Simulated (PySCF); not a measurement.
Radial density of Rn⁺ (radon, charge +1)

BP86, [Xe] 4f14 5d10 6s2 6p4 6d1, one real determinant (an excited configuration). All numbers are calculated (PySCF 2.14, the spin-free X2C one-electron Hamiltonian (Gaussian nucleus), in aug-cc-pwCVTZ-DK3).

```tsv
r (bohr)	4πr²ρ (e/bohr)	4πr²(ρα − ρβ)
0.0135	115.4	0.0108
0.0227	110.6	0.0271
0.0382	158.0	0.0290
0.0642	143.4	0.0022
0.108	146.5	0.0584
0.182	115.2	-0.0006
0.306	106.9	0.1261
0.514	52.16	0.0749
0.865	27.62	0.1431
1.45	8.788	0.6399
2.45	2.963	1.2389
4.12	0.4608	0.3526
6.92	0.02130	0.0207
```

Densities and radii are taken from the X2C orbitals without a picture-change correction, which distorts them close to the nucleus.

⟨L²⟩ = 8.02 against 12 for a pure F term, so this real determinant mixes terms. Spin-orbit coupling is strong in this species (close to jj coupling), so the high-spin LS determinant is a model state, not a physical level. The outer electron is Rydberg-like, and this basis confines it to a smaller radius and binds it less than a complete one would.
